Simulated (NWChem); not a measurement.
|  | SMILES | formula | geometry optimised at |
|---|---|---|---|
| A | Cl[SiH2]Cl | SiH2Cl2 | PBE0/def2-SVP |
| B | Cl[SiH2]I | SiH2ICl | PBE0/def2-SVP |
| C | F[SiH2]Cl | SiH2ClF | PBE0/def2-SVP |
| D | I | HI | PBE0/def2-SVP |

Question: Rank by static isotropic polarisability, lowest first, as NWChem gives it at PBE/def2-SVPD; def2 core potentials past Kr.

Answer: D (37.3 bohr³), C (41.7 bohr³), A (56.0 bohr³), B (79.0 bohr³)
